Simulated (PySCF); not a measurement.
Electron correlation in Po²⁺ (polonium, charge +2)

[Xe] 4f14 5d10 6s2 6p2, high-spin 3P determinant. Computed with PySCF 2.14 in x2c-TZVPPall with one added diffuse shell each of s, p, d, f type (12s8p7d4f, 99 functions), with scalar relativity by spin-free X2C-1e. Frozen: [Kr] 4d10 4f14; 22 electrons correlated.

```csv
level,correlation energy (mhartree)
CCSD,-478.39
(T),-7.70
CCSD(T),-486.09
```

Diagnostics: T1 = 0.0053, D1 = 0.0251, largest double amplitude 0.056.

Spin-orbit coupling is strong in this species (close to jj coupling), so the high-spin LS determinant is a model state, not a physical level.

Cost of the coupled-cluster step: roughly 27 core-seconds, for 22 correlated electrons.

Iterations:

```
CC2 = 0
CCSD nocc = (np.int64(12), np.int64(10)), nmo = (69, 69)
frozen orbitals [[0, 1, 2, 3, 4, 5, 6, 7, 8, 9, 10, 11, 12, 13, 14, 15, 16, 17, 18, 19, 20, 21, 22, 23, 24, 25, 26, 27, 28, 29], [0, 1, 2, 3, 4, 5, 6, 7, 8, 9, 10, 11, 12, 13, 14, 15, 16, 17, 18, 19, 20, 21, 22, 23, 24, 25, 26, 27, 28, 29]]
max_cycle = 100
direct = 0
conv_tol = 1e-08
conv_tol_normt = 1e-06
diis_space = 8
diis_start_cycle = 0
Init t2, MP2 energy = -0.514825115026067
Init E_corr(UCCSD) = -0.514825115027247
cycle = 1  E_corr(UCCSD) = -0.467716879935637  dE = 0.0471082351  norm(t1,t2) = 0.0519967
cycle = 2  E_corr(UCCSD) = -0.478982085584265  dE = -0.0112652056  norm(t1,t2) = 0.0110239
cycle = 3  E_corr(UCCSD) = -0.477954194809778  dE = 0.00102789077  norm(t1,t2) = 0.00336654
cycle = 4  E_corr(UCCSD) = -0.478397081198071  dE = -0.000442886388  norm(t1,t2) = 0.00112936
cycle = 5  E_corr(UCCSD) = -0.478401299496943  dE = -4.21829887e-06  norm(t1,t2) = 0.000137928
cycle = 6  E_corr(UCCSD) = -0.478391944532531  dE = 9.35496441e-06  norm(t1,t2) = 2.93015e-05
cycle = 7  E_corr(UCCSD) = -0.478392824125738  dE = -8.79593207e-07  norm(t1,t2) = 5.0011e-06
cycle = 8  E_corr(UCCSD) = -0.478392951329128  dE = -1.27203389e-07  norm(t1,t2) = 6.6125e-07
cycle = 9  E_corr(UCCSD) = -0.47839291940676  dE = 3.1922368e-08  norm(t1,t2) = 1.44753e-07
cycle = 10  E_corr(UCCSD) = -0.478392918358241  dE = 1.04851866e-09  norm(t1,t2) = 2.06061e-08
UCCSD converged
E(UCCSD) = -22191.09682191103  E_corr = -0.4783929183582409
UCCSD(T) correction = -0.00770083371165465
```

This basis was not built for core-valence correlation, so the inner-shell part is incomplete.

Spin-orbit coupling is strong in this species, so the high-spin LS determinant is a model state.
